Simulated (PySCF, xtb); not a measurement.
trans-1,3,3,3-tetrafluoropropene (C₃H₂F₄), SMILES FC(F)(/C=C/F)F.

GFN2-xTB in xtb at its own geometry gives an orbital gap of 5.21 eV and a dipole moment of 1.52 D.

Geometry: ωB97X-D3(BJ)/def2-SVP.

Problem. What does PySCF with PBE/def2-TZVP give? (The exact figures need the calculation; the answer reports its results.)

Solution. gap 5.48 eV (levels -7.20 and -1.72 eV), dipole 1.14 D.
